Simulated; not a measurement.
Basis sets compared for cis-FeMe2(PF3)4 (C2H6F12FeP4). Charge 0, multiplicity 1. Geometry PBE-D4/def2-SVP. The program on 2 threads of AMD EPYC 7R13 on a shared host and a share (18 GiB) of an NVIDIA H100 80GB HBM3; times are rough, and most runs start from earlier orbitals.

```xyz
25

C    -0.2663   -1.9386    0.5576
C     2.0154   -0.0359   -0.1687
F    -0.6172    3.2209    0.4293
F    -0.8170    2.5833   -1.8974
F     1.3688    2.8285   -0.8932
F    -3.0311   -0.9954   -0.7027
F    -3.0760    1.3520   -0.1282
F    -2.8343   -0.3214    1.5993
F     1.2532    1.7130    2.3737
F     1.4327   -0.6780    2.6580
F    -0.6447    0.4264    3.1492
F    -1.1710   -1.1986   -2.7743
F     1.0053   -1.9975   -2.1391
F     0.7711    0.2129   -3.0815
Fe   -0.1091    0.1036   -0.0186
P    -0.0329    2.1104   -0.5759
P    -2.1826    0.0469    0.1777
P     0.4445    0.3796    1.9693
P     0.0989   -0.6921   -1.9306
H    -0.8716   -2.5375   -0.1512
H    -0.7399   -2.0666    1.5512
H     0.7547   -2.3590    0.5955
H     2.3790    0.2247   -1.1816
H     2.3414   -1.0618    0.0798
H     2.5284    0.6800    0.5024
```

Single mean-field runs in def2-TZVP are fitted with def2-universal-jkfit.

Binding counts from free atoms (C triplet, F doublet, Fe quintet, P quartet, H doublet) in the same basis, without a counterpoise term.

```tsv
level	functions	energy (Eh)	HOMO (eV)	LUMO (eV)	binding per atom (eV)	wall time
PBE-D4/def2-SVP	329	-3903.9006	-6.47	-2.82	4.08	4.9 s
PBE0-D4/def2-SVP	329	-3903.9386	-8.28	-1.72	3.79	6 s
```

Problem. Estimate the rows for PBE-D4/def2-TZVP (with forces), PBE0-D4/def2-TZVP.

Solution. 
```json
{"level": "PBE-D4/def2-TZVP (with forces)", "functions": "663", "energy (Eh)": "-3906.2311", "HOMO (eV)": "-6.75", "LUMO (eV)": "-3.04", "binding per atom (eV)": "4.12", "wall time": "11 s"}
{"level": "PBE0-D4/def2-TZVP", "functions": "663", "energy (Eh)": "-3906.2572", "HOMO (eV)": "-8.39", "LUMO (eV)": "-1.85", "binding per atom (eV)": "3.86", "wall time": "10 s"}
```
